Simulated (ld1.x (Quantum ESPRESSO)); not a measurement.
## Building the ultrasoft potential for Fr (PBE, scalar-relativistic).

ld1.x (Quantum ESPRESSO) 7.5 was run on this input:

```
&input
   title='Fr', zed=87., rel=1, dft='PBE', iswitch=3,
   config='[Rn] 6d-2 7s1 7p0',
   nld=3, rlderiv=4.70, eminld=-4.0, emaxld=5.0, deld=0.02
 /
 &inputp
   pseudotype=3, tm=.true., lloc=-1, rcloc=2.15,
   nlcc=.true., new_core_ps=.true.,
   file_pseudopw='Fr.UPF', file_wfcaegen='ae.wfc', file_wfcncgen='nc.wfc', file_beta='beta', file_chi='chi', file_wfcusgen='us.wfc'
 /
6
6S  1  0   2.00   0.00  2.25  2.60  0.0
7S  2  0   1.00   0.00  2.25  2.60  0.0
6P  2  1   6.00   0.00  3.30  4.35  0.0
7P  3  1   0.00   0.00  3.30  4.35  0.0
6D  3  2  -2.00   0.25  3.95  4.30  0.0
6D  3  2  -2.00   2.70  3.95  4.30  0.0
 &test
   configts(1)='6s2 6p6 7s1 7p0'
 /
```

Command:

```bash
ld1.x < Fr.in > Fr.out
```

The program printed (shortened: banner, matrices, multipoles, cross overlaps and the repeated all-electron block are left out):

```
Program LD1 v.7.5
     --------------------------- All-electron run ----------------------------

     Fr
     scalar relativistic calculation

     atomic number is 87.00
     dft =PBE   lsd =0 sic =0 latt =0  beta=0.20 tr2=1.0E-14
     Exchange-correlation= PBE
                           (   1   4   3   4   0   0   0)
     mesh =1287 r(mesh) = 100.39294 a.u. xmin = -7.00 dx = 0.01250
     1 Ry =  13.60569312 eV, c = 137.03599908

     n l     nl                  e(Ry)          e(Ha)          e(eV)
     1 0     1S 1( 2.00)     -7454.2557     -3727.1278   -101420.3152
     2 0     2S 1( 2.00)     -1363.6448      -681.8224    -18553.3321
     2 1     2P 1( 6.00)     -1152.1225      -576.0612    -15675.4247
     3 0     3S 1( 2.00)      -336.3703      -168.1851     -4576.5508
     3 1     3P 1( 6.00)      -276.7859      -138.3930     -3765.8646
     4 0     4S 1( 2.00)       -81.3830       -40.6915     -1107.2723
     4 1     4P 1( 6.00)       -61.8903       -30.9452      -842.0611
     3 2     3D 1(10.00)      -220.7715      -110.3858     -3003.7498
     5 0     5S 1( 2.00)       -16.3009        -8.1504      -221.7846
     5 1     5P 1( 6.00)       -10.5502        -5.2751      -143.5433
     4 2     4D 1(10.00)       -40.8189       -20.4095      -555.3701
     6 0     6S 1( 2.00)        -2.0914        -1.0457       -28.4553
     5 2     5D 1(10.00)        -4.2350        -2.1175       -57.6198
     4 3     4F 1(14.00)       -17.9464        -8.9732      -244.1736
     6 1     6P 1( 6.00)        -0.8972        -0.4486       -12.2075
     7 0     7S 1( 1.00)        -0.1594        -0.0797        -2.1693
     7 1     7P 1( 0.00)        -0.0445        -0.0223        -0.6055

     final scf error:  1.7E-15 reached in  26 iterations

     Etot =  -48517.208602 Ry,  -24258.604301 Ha, -660110.251428 eV

     Ekin =   55907.774861 Ry,   27953.887430 Ha,  760664.027947 eV
     Encl = -121919.753412 Ry,  -60959.876706 Ha,-1658802.750553 eV
     Eh   =   18350.519882 Ry,    9175.259941 Ha,  249671.542162 eV
     Exc  =    -855.749933 Ry,    -427.874967 Ha,  -11643.070984 eV

     normalization and overlap integrals

     s(1S/1S) =  1.000000  <r> =   0.0148  <r2> =    0.0003  r(max) =   0.0090
     s(2S/2S) =  1.000000  <r> =   0.0622  <r2> =    0.0046  r(max) =   0.0528
     s(2P/2P) =  1.000000  <r> =   0.0572  <r2> =    0.0040  r(max) =   0.0443
     s(3S/3S) =  1.000000  <r> =   0.1604  <r2> =    0.0295  r(max) =   0.1491
     s(3P/3P) =  1.000000  <r> =   0.1635  <r2> =    0.0310  r(max) =   0.1491
     s(4S/4S) =  1.000000  <r> =   0.3501  <r2> =    0.1382  r(max) =   0.3317
     s(4P/4P) =  1.000000  <r> =   0.3751  <r2> =    0.1597  r(max) =   0.3531
     s(3D/3D) =  1.000000  <r> =   0.1484  <r2> =    0.0258  r(max) =   0.1220
     s(5S/5S) =  1.000000  <r> =   0.7497  <r2> =    0.6284  r(max) =   0.7023
     s(5P/5P) =  1.000000  <r> =   0.8475  <r2> =    0.8070  r(max) =   0.7859
     s(4D/4D) =  1.000000  <r> =   0.3914  <r2> =    0.1764  r(max) =   0.3576
     s(6S/6S) =  1.000000  <r> =   1.7622  <r2> =    3.4830  r(max) =   1.5826
     s(5D/5D) =  1.000000  <r> =   1.0341  <r2> =    1.2213  r(max) =   0.9018
     s(4F/4F) =  1.000000  <r> =   0.3972  <r2> =    0.1863  r(max) =   0.3156
     s(6P/6P) =  1.000000  <r> =   2.2592  <r2> =    5.7989  r(max) =   1.9330
     s(7S/7S) =  1.000000  <r> =   5.5138  <r2> =   34.7146  r(max) =   4.5795
     s(7P/7P) =  1.000000  <r> =   8.5605  <r2> =   84.0923  r(max) =   7.0048

     ------------------------ End of All-electron run ------------------------

     --------------------- Generating US pseudopotential ---------------------

      Generating local potential from pseudized AE potential:
      Matching radius rcloc =   2.1500

      Local pseudo, rcloc= 2.136 Estimated cut-off energy=     5.49 Ry

      Computing core charge for nlcc:

       r > 1.40 : true rho core
      Core charge pseudized with two Bessel functions
      Integrated core pseudo-charge :  22.74

      Wfc   6S  rcut= 2.246  Using Troullier-Martins method
      Wfc-us  6S rcutus= 2.609  Estimated cut-off energy=     7.95 Ry

      Wfc   7S  rcut= 2.246  Using Troullier-Martins method
      Wfc-us  7S rcutus= 2.609  Estimated cut-off energy=    15.55 Ry

      Wfc   6P  rcut= 3.268  Using Troullier-Martins method
      Wfc-us  6P rcutus= 4.302  Estimated cut-off energy=     4.75 Ry

      Wfc   7P  rcut= 3.268  Using Troullier-Martins method
      Wfc-us  7P rcutus= 4.302  Estimated cut-off energy=     8.90 Ry

      Wfc   6D  rcut= 3.991  Using Troullier-Martins method
      Wfc-us  6D rcutus= 4.302  Estimated cut-off energy=     6.83 Ry

      Wfc   6D  rcut= 3.991  Using Troullier-Martins method
      Wfc-us  6D rcutus= 4.302  Estimated cut-off energy=     7.91 Ry

     ------------------- End of pseudopotential generation -------------------

     Computing logarithmic derivative in   4.72497

       Warning: n=2, l=1 expected 0 nodes, found 1
       Setting wfc to zero for this iteration
       (This warning will only be printed once per wavefunction)

     Computing logarithmic derivative in   4.72497
     Computing the partial wave expansion
     R is outside the sphere for l=    0 j= 0.00
     R is outside the sphere for l=    0 j= 0.00
     R is outside the sphere for l=    1 j= 0.00
     R is outside the sphere for l=    1 j= 0.00
     R is outside the sphere for l=    2 j= 0.00
     R is outside the sphere for l=    2 j= 0.00

     ---------------------- Testing the pseudopotential ----------------------

     Fr
     scalar relativistic calculation

     atomic number is 87.00   valence charge is  9.00
     dft =PBE   lsd =0 sic =0 latt =0  beta=0.20 tr2=1.0E-14
     mesh =1287 r(mesh) = 100.39294 xmin = -7.00 dx = 0.01250

     n l     nl             e AE (Ry)        e PS (Ry)    De AE-PS (Ry)
     1 0     6S   1( 2.00)       -2.09143       -2.13235        0.04093  !
     2 1     6P   1( 6.00)       -0.89723       -0.93172        0.03448  !
     2 0     7S   1( 1.00)       -0.15944       -0.14664       -0.01280  !
     3 1     7P   1( 0.00)       -0.04450       -0.04584        0.00134

     eps = 8.1E-15  iter = 14

     Etot =  -48517.208602 Ry,  -24258.604301 Ha, -660110.251428 eV
     Etotps =   -90.156940 Ry,     -45.078470 Ha,   -1226.647661 eV

     Ekin =       6.465564 Ry,       3.232782 Ha,      87.968478 eV
     Encl =     -77.952981 Ry,     -38.976490 Ha,   -1060.604335 eV
     Ehrt =      30.384590 Ry,      15.192295 Ha,     413.403408 eV
     Ecxc =     -59.131214 Ry,     -29.565607 Ha,    -804.521148 eV
     (Ecc =     -50.979259 Ry,     -25.489630 Ha,    -693.608159 eV)
     Epseu=      10.077101 Ry,       5.038550 Ha,     137.105937 eV

     ---------------------- End of pseudopotential test ----------------------
```

A Bessel basis up to 400 Ry misses an occupied level by 0.55 Ry, so cutoffs and ghosts were not judged. Its overlap operator is not positive definite in a basis up to 400 Ry (lowest eigenvalue p -0.78), so the file is unfit for use: the generalised eigenproblem breaks down once the basis is large enough, and its test numbers describe a broken file. The potential misses its own reference levels by up to 0.6 eV.

Generation and configuration tests took about 1.9 s on one core of a shared server CPU.

Transferability test of the new file with ld1.x, input:

```
&input
   title='Fr', zed=87., rel=1, dft='PBE', iswitch=2,
   config='[Rn] 6d-2 7s1 7p0'
 /
 &test
   file_pseudo='Fr.UPF', nconf=6,
   configts(1)='6s2 6p6 7s1 7p0',
   configts(2)='6s2 6p6 7s0 7p0',
   configts(3)='6s2 6p6 7s0.5 7p0',
   configts(4)='6s2 6p6 7s0 7p1',
   configts(5)='6s2 6p5 7s1 7p0',
   configts(6)='6s1 6p6 7s1 7p0'
 /
```

```bash
ld1.x < Fr.test.in > Fr.test.out
```

Pseudopotential blocks of its output, shortened (energy terms left out; the distinct warnings before each block abridged to one line each):

```
     Warning: n=2, l=1 expected 0 nodes, found 1
     ---------------------- Testing the pseudopotential ----------------------

     n l     nl             e AE (Ry)        e PS (Ry)    De AE-PS (Ry)
     1 0     6S   1( 2.00)       -2.09143       -2.13235        0.04093  !
     2 1     6P   1( 6.00)       -0.89723       -0.93172        0.03448  !
     2 0     7S   1( 1.00)       -0.15944       -0.14664       -0.01280  !
     3 1     7P   1( 0.00)       -0.04450       -0.04584        0.00134

     eps = 8.1E-15  iter = 14

     Etot =  -48517.208602 Ry,  -24258.604301 Ha, -660110.251427 eV
     Etotps =   -90.156940 Ry,     -45.078470 Ha,   -1226.647661 eV

     ---------------------- End of pseudopotential test ----------------------

          ---------------------- Testing the pseudopotential ----------------------

     n l     nl             e AE (Ry)        e PS (Ry)    De AE-PS (Ry)
     1 0     6S   1( 2.00)       -2.47981       -2.49767        0.01786  !
     2 1     6P   1( 6.00)       -1.27992       -1.29126        0.01135  !
     2 0     7S   1( 0.00)       -0.43689       -0.39023       -0.04666  !
     3 1     7P   1( 0.00)       -0.24530       -0.23697       -0.00833  !

     eps = 5.7E-15  iter =  7

     Etot =  -48516.911994 Ry,  -24258.455997 Ha, -660106.215868 eV
     Etotps =   -89.887981 Ry,     -44.943990 Ha,   -1222.988280 eV
     dEtot_ae =       0.296608 Ry
     dEtot_ps =       0.268960 Ry,   Delta E=       0.027649 Ry

     ---------------------- End of pseudopotential test ----------------------

          ---------------------- Testing the pseudopotential ----------------------

     n l     nl             e AE (Ry)        e PS (Ry)    De AE-PS (Ry)
     1 0     6S   1( 2.00)       -2.27376       -2.30221        0.02845  !
     2 1     6P   1( 6.00)       -1.07753       -1.09966        0.02213  !
     2 0     7S   1( 0.50)       -0.29443       -0.26694       -0.02749  !
     3 1     7P   1( 0.00)       -0.14746       -0.14021       -0.00724  !

     eps = 8.3E-16  iter = 16

     Etot =  -48517.095869 Ry,  -24258.547934 Ha, -660108.717608 eV
     Etotps =   -90.054134 Ry,     -45.027067 Ha,   -1225.248918 eV
     dEtot_ae =       0.112734 Ry
     dEtot_ps =       0.102806 Ry,   Delta E=       0.009928 Ry

     ---------------------- End of pseudopotential test ----------------------

          ---------------------- Testing the pseudopotential ----------------------

     n l     nl             e AE (Ry)        e PS (Ry)    De AE-PS (Ry)
     1 0     6S   1( 2.00)       -2.20047       -2.22321        0.02274  !
     2 1     6P   1( 6.00)       -1.00254       -1.02065        0.01811  !
     2 0     7S   1( 0.00)       -0.21564       -0.19109       -0.02455  !
     3 1     7P   1( 1.00)       -0.09354       -0.08881       -0.00473

     eps = 7.9E-15  iter = 27

     Etot =  -48517.090508 Ry,  -24258.545254 Ha, -660108.644679 eV
     Etotps =   -90.056061 Ry,     -45.028031 Ha,   -1225.275133 eV
     dEtot_ae =       0.118094 Ry
     dEtot_ps =       0.100879 Ry,   Delta E=       0.017215 Ry

     ---------------------- End of pseudopotential test ----------------------
```

The test run then stopped with an error in chargeps: “negative rho”.
